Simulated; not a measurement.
`[CH3][Zn][CH]=N` → 2 C• + 5 H• + N• + Zn (atom)  (atomization)

Calculated with an electronic-structure code (gas phase, PBE0-D4/def2-TZVP geometries, no zero-point term in ΔE). CBS: MP2 limit from def2 TZ/QZ plus the TZ coupled-cluster correction, frozen cores. This one scheme is used for every species, atoms too. DFT in def2-TZVPP. B3LYP here is the variant with VWN-RPA as its local correlation; programs differ in this. No spin–orbit coupling; open shells (•) take unrestricted orbitals. Spin–orbit coupling would lower the free atoms: a little for C. Bonds to Zn are less sure, by a few kJ/mol each and by 10 to 20 or more in all where they break to atoms, as the def2 sets lack core-valence functions. Scalar relativity is left out up to krypton. Each species was taken in one conformer, which may not be the lowest.

| level | ΔE (kJ/mol) |
| --- | --- |
| r2SCAN-D4 | 3054.2 |
| PBE0-D4 | 3057.8 |
| B3LYP-D4 | 3041.4 |
| MP2/CBS(def2) | 3087.8 |

(1) What does CCSD(T)/CBS give? (Estimate.)

Largest T1 diagnostic among the species: 0.017.

Results:

(1) The program gave: +3035.7 kJ/mol. The listed levels differ from it by 18.5, 22.1, 5.7, 52.1 kJ/mol.

From PBE to PBE0 (25 % exact exchange), in def2-TZVPP and without D4, ΔE moves by −69.5 kJ/mol: exact exchange takes away binding that semilocal exchange gives to molecules. The D4 term adds +20.5 kJ/mol with B3LYP and +10.7 kJ/mol with PBE0; it sums over pairs of atoms, weighted by their polarisabilities, and B3LYP, whose exchange is more repulsive, gets the larger term.

For atomizations the MP2-based limit and the directly extrapolated one differ by several kJ/mol either way, and by 10 to 25 for some Ge, Se and Sn compounds, so smaller differences from it don't rank the levels.

Wall times of runs on species here (9 atoms): PBE0-D4/def2-TZVPP single point, 2.1 s; B3LYP-D4/def2-TZVPP single point, 3.3 s; r2SCAN-D4/def2-TZVPP single point, 3.5 s; PBE0-D4/def2-TZVP relaxation, 21 s. They ran on 4 threads of Arm Neoverse V2. The hosts were shared, so the times are rough. The program was a development build.
